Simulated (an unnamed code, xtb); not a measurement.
One start relaxed at several levels (xtb for GFN2-xTB, else the unnamed code in def2-TZVP with def2 ECPs; correlated levels with the program's default frozen cores; the unnamed code runs restricted): PbH4, start shape: trigonal monopyramidal.

```xyz
5

Pb    -0.1055    -0.2236    -0.2354
H      0.4220     0.8946     0.9416
H     -0.1956     1.0322    -1.3882
H     -1.4643    -0.5969     0.7282
H      1.3434    -1.1063    -0.0462
```
Charge 0, spin multiplicity 1.

Bonds are judged by distance (1.2 times the sum of covalent radii, 1.32 for bridging hydrogen, 1.5 where pieces are held stiffly; atoms across a flat four-ring of two O, N, S or halogen bridges, and doubly bridged s-block atoms, are not joined).

```tsv
level	first stationary point	lowering from it (kcal/mol)	final structure	point group	Pb–H bonds (Å)	lowest mode (cm⁻¹)	rough cost (core-s, shared machine)
GFN2-xTB	minimum	0.0	same bonds, tetrahedral	Td	1.721	692	-
HF	minimum	0.0	same bonds, tetrahedral	Td	1.747	679	30
CAM-B3LYP	minimum	0.0	same bonds, tetrahedral	Td	1.746	628	40
MP2	minimum	0.0	same bonds, tetrahedral	Td	1.731	628	50
CCSD(T)	minimum	0.0	same bonds, tetrahedral	Td	(withheld)	(withheld)	400
```

Task: Estimate the withheld CCSD(T) entries.

Result: 
- CCSD(T), Pb–H bonds (Å): 1.748
- CCSD(T), lowest mode (cm⁻¹): 617

Spin–orbit coupling is left out, which matters for heavy atoms.
GFN2-xTB: Another start of this set ends 6.90 kcal/mol lower at this level (H2Pb + H2, closest contact Pb···H 2.44 Å; Cs).
HF: Another start of this set ends 6.72 kcal/mol lower at this level (H2Pb + H2, closest contact Pb···H 3.01 Å; Cs).
CAM-B3LYP: Another start of this set ends 4.18 kcal/mol lower at this level (H2Pb + H2, closest contact Pb···H 2.57 Å; Cs).
CCSD(T): Frozen orbitals beyond the core potentials: 4.
